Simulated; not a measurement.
Relaxations of different proposals for one formula. CH5BO, drawn as BOC. Multiplicity 1 throughout.

Start A:

```xyz
8

B      1.0166     0.8030    -0.2163
O     -0.3017     0.7508     0.4358
C     -0.8439    -0.5333     0.2411
H      1.4367    -0.1475    -0.7786
H      1.6693     1.7859    -0.1537
H     -0.1927    -1.3256     0.6784
H     -1.8811    -0.6075     0.6433
H     -0.9031    -0.7258    -0.8500
```
Charge 0, spin multiplicity 1.

Method: PBE/def2-TZVP, restricted as run.

|  | start | first stationary point | final structure | point group; torsions H4-B1-O2-C3, B1-O2-C3-H6 (°) | ΔE (kcal/mol) |
|---|---|---|---|---|---|
| A | torsions set: H4-B1-O2-C3 = 0 deg, B1-O2-C3-H6 = 60 deg | minimum | same bonds | Cs; 0, 121 | 0.0 |
| B | torsions set: H4-B1-O2-C3 = -60 deg, B1-O2-C3-H6 = 0 deg | minimum | same bonds | Cs; 0, 0 | 0.0 |
| C | flat 2D drawing taken as the geometry | minimum | same bonds | Cs; 180, -121 | 0.0 |
| D | force-field geometry of the drawing | minimum | same bonds | Cs; 0, -121 | 0.0 |
| E | torsions set: H4-B1-O2-C3 = -120 deg, B1-O2-C3-H6 = -120 deg | minimum | same bonds | Cs; -180, -121 | 0.0 |
| F | torsions set: H4-B1-O2-C3 = -60 deg, B1-O2-C3-H6 = -60 deg | minimum | same bonds | Cs; 0, -121 | 0.0 |
| G | torsions set: H4-B1-O2-C3 = 60 deg, B1-O2-C3-H6 = 0 deg | minimum | same bonds | Cs; 0, 0 | 0.0 |
| H | torsions set: H4-B1-O2-C3 = 120 deg, B1-O2-C3-H6 = -60 deg | minimum | same bonds | Cs; -180, -121 | 0.0 |
| I | torsions set: H4-B1-O2-C3 = 120 deg, B1-O2-C3-H6 = 0 deg | minimum | same bonds | Cs; -180, 0 | 0.0 |
| J | flat 2D drawing with 0.05 A of noise | minimum | same bonds | Cs; 180, 121 | 0.0 |

ΔE is the electronic energy of the final structure above the lowest one found. Bonds are judged by distance (1.2 times the sum of covalent radii, 1.32 for bridging hydrogen, 1.5 where pieces are held stiffly; atoms across a flat four-ring of two O, N, S or halogen bridges, and doubly bridged s-block atoms, are not joined). An optimiser finds the nearest stationary point, so a lower structure may exist.
C: The run left the plane of its flat start without a push: numerical noise or an electronic solution of lower symmetry broke it.
